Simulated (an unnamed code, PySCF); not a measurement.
The unnamed code was given this input:
Unnamed-code input:
```yaml
crystal:
  periodic: [false, false, false]
  atoms:
    - {symbol: Si, position_ang: [1.53872972, -0.17008738, 0.14129565]}
    - {symbol: N, position_ang: [-0.00530870, -0.21121775, -0.48263401]}
    - {symbol: Si, position_ang: [-1.53718298, 0.23162761, -0.00067579]}
    - {symbol: H, position_ang: [2.46243016, -0.79758725, -0.84774160]}
    - {symbol: H, position_ang: [2.15455510, 1.17085418, 0.42492923]}
    - {symbol: H, position_ang: [1.81545618, -0.90256635, 1.42366662]}
    - {symbol: H, position_ang: [-2.13681352, -0.46496800, 1.18802558]}
    - {symbol: H, position_ang: [-2.48402404, -0.06157075, -1.11544034]}
    - {symbol: H, position_ang: [-1.79609733, 1.67279906, 0.33632047]}
basis:
  gaussian:
    orbitals: aug-cc-pVDZ
total_charge: -1
magnetization: {spin_polarized: false}
correlation: {method: mp2, electrons: outside_noble_gas}
accuracy: high
```

**Question.** Give the equivalent PySCF input.

**Answer.** Several could match; the one computed here: 
```python
from pyscf import gto, scf, mp

mol = gto.Mole()
mol.atom = '''
    Si    1.53872972   -0.17008738    0.14129565
    N    -0.00530870   -0.21121775   -0.48263401
    Si   -1.53718298    0.23162761   -0.00067579
    H     2.46243016   -0.79758725   -0.84774160
    H     2.15455510    1.17085418    0.42492923
    H     1.81545618   -0.90256635    1.42366662
    H    -2.13681352   -0.46496800    1.18802558
    H    -2.48402404   -0.06157075   -1.11544034
    H    -1.79609733    1.67279906    0.33632047
'''
mol.basis = 'aug-cc-pvdz'
mol.charge = -1
mol.verbose = 3
mol.build()

mf = scf.RHF(mol)
mf.kernel()

pt = mp.MP2(mf, frozen=11)
pt.kernel()
print('E(MP2) = %.10f' % pt.e_tot)
```

Both were run: the unnamed code gave -636.250447 Eh and PySCF -636.250447 Eh, 0.000 mEh apart.
